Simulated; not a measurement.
F₂GeH₂ (`[F][GeH2][F]`). Total charge 0; spin multiplicity 1.

Task: List the harmonic frequencies (cm⁻¹, unscaled) at PBE0-D4/def2-TZVP. (An estimate is asked.)

Result: The calculation gave: 239, 590, 637, 722, 727, 809, 856, 2207, 2224.

Task: Is this a minimum?

Result: Yes, all 9 modes are real.

Task: Give the ideal-gas thermochemistry at 298.15 K and 1 bar (rigid rotor, harmonic oscillator; point group C2v, symmetry number 2).

Result: Zero-point energy 53.9 kJ/mol; H(298) − E = 66.8 kJ/mol; entropy 277.3 J/(mol·K), of which translation 167.8, rotation 94.5, vibration 15.0; G(298) − E = -15.8 kJ/mol.

Wall-clock times of runs on this molecule (5 atoms): PBE0-D4/def2-TZVP relaxation, 9 s; PBE0-D4/def2-TZVP vibrational analysis, 23 s. They ran on 2 threads (processor not recorded). The program was a development build.
